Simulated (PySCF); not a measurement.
Spectrum to structure. Method: TDDFT CAM-B3LYP/def2-SVPD, vertical, gas phase, core orbitals frozen in the response (PySCF 2.14.0, density-fitted response routines). Geometries: GFN2-xTB, one conformer each.

```
state  E (eV)  λ (nm)       f
   S1    4.27   290.1  0.0000
   S2    6.57   188.8  0.0021
   S3    7.09   174.9  0.0097
   S4    7.27   170.6   0.091
   S5    7.51   165.2   0.051
   S6    7.62   162.8   0.122
   S7    7.73   160.4   0.048
   S8    8.09   153.3   0.013
```

Orbital energies (eV): HOMO-3 -11.19, HOMO-2 -10.88, HOMO-1 -9.75, HOMO -8.34, LUMO 0.40, LUMO+1 1.25, LUMO+2 1.44.

**Question.** Which candidate is it? All have the formula C4H11NSi.
A. `CC(C)[SiH2]N=C`
B. `[H]/N=C\[SiH2]C(C)C`
C. `C[C@@H]1CC[Si@@H]1N`
D. `[SiH3]N1CCCC1`

**Answer.** B. Its S1 lies at 4.27 eV; the nearest of the others has S1 at 3.99 eV. S1 is HOMO→LUMO (93%). Löwdin shares by element: HOMO nitrogen 49%, carbon 19% or more, silicon 10%, hydrogen 7% or more; LUMO nitrogen 34%, carbon 32% or more, silicon 12%, hydrogen 5% or more (atoms not listed hold the other 17%). At the same level the other candidates give, for their lowest levels:
- `C[C@@H]1CC[Si@@H]1N`: 6.26 eV (f 0.027); 6.93 eV (f 0.022); 7.17 eV (f 0.036); 7.20 eV (f 0.037); 7.43 eV (f 0.008); T1 5.94 eV; HOMO -8.25, LUMO 1.12 eV
- `[SiH3]N1CCCC1`: 5.56 eV (f 0.011); 6.44 eV (f 0.018); 6.57 eV (f 0.011); 6.70 eV (f 0.012); 6.84 eV (f 0.048); T1 5.41 eV; HOMO -7.48, LUMO 1.20 eV
- `C=N[SiH2]C(C)C`: 3.99 eV (f 0.000); 6.44 eV (f 0.012); 6.89 eV (f 0.171); 7.19 eV (f 0.048); 7.49 eV (f 0.040); T1 3.38 eV; HOMO -8.31, LUMO 0.37 eV

Conformer computed: `[H]/[N:6]=[CH:5]\[SiH2:4][CH:2]([CH3:1])[CH3:3]`: C1–C2–Si4–C5 -62°, C2–Si4–C5–N6 116°.
Triplets come from the Tamm–Dancoff approximation.

Without π bonds the low states are Rydberg-like; a valence basis with one diffuse set may place them up to an eV too high.

Cost: 4 timed runs behind this (TDDFT CAM-B3LYP/def2-SVPD; inputs of 17 atoms) took 35 s to 1.9 min of wall time each, on one thread of Arm Neoverse N1 or Intel Xeon at 2.5 GHz (where recorded). Some hosts were shared, so the times are rough.
